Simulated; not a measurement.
Values are calculated unless marked as measured or tabulated.
All-electron atom: the palladium ion Pd3+ in [Ar] 3d10 4s1 4p6 4d7 5p1 (not the ground configuration).

Code: a radial shooting solver on a logarithmic mesh with Libxc functionals. Model: scalar-relativistic Kohn-Sham, r2SCAN, spin-polarised, spherical densities, finite nucleus; open shells are filled with parallel spins first (spin-orbit coupling, left out, can overturn this in heavy ions); meta-GGA in the generalised Kohn-Sham scheme; Fermi nuclear charge, rms radius 4.5318 fm.

Energy parts (hartree):
| part | energy |
|---|---|
| total | -5040.31745 |
| kinetic | 5228.20395 |
| electron-nucleus | -12101.19291 |
| Hartree | 1975.22244 |
| exchange-correlation | -142.55094 |

Orbitals (lengths in bohr, moments of r in powers of bohr; <r^-3> diverges for s and p1/2; r(max) is where P^2 peaks):
orbital  occ.  eigenvalue (hartree)   r(max)  <r^-3>      <r>
1s up       1             -891.8441  0.02066       -  0.03186
1s down     1             -891.8318  0.02066       -  0.03186
2s up       1             -132.4030   0.1167       -   0.1383
2s down     1             -132.3613   0.1167       -   0.1383
2p up       3             -118.8056  0.09342    3505   0.1206
2p down     3             -118.7706  0.09341    3505   0.1206
3s up       1             -25.67463   0.3411       -   0.3782
3s down     1             -25.65340   0.3413       -   0.3783
3p up       3             -21.17066   0.3345   621.5   0.3779
3p down     3             -21.14401   0.3347   620.5   0.3779
3d up       5             -14.03972   0.2828   84.18   0.3574
3d down     5             -13.99771   0.2830   84.12   0.3572
4s up       1              -5.12950   0.8476       -   0.9313
4s down     0              -4.92092   0.8465       -   0.9337
4p up       3              -3.80504   0.9001   104.5    1.009
4p down     3              -3.60434   0.9006   103.7    1.014
4d up       5              -1.86025    1.030   9.911    1.237
4d down     2              -1.68241    1.038   9.611    1.258
5p up       1              -0.95743    2.412   14.52    2.664
5p down     0              -0.85341    2.468   13.57    2.744

The highest occupied level is 5p up at -26.053 eV. The configuration is held as typed, so some empty levels lie below it. The density falls to 0.001 e/bohr^3 at r = 3.78 bohr.

Timing: the calculation behind this took 0.17 s on one thread (processor not recorded).
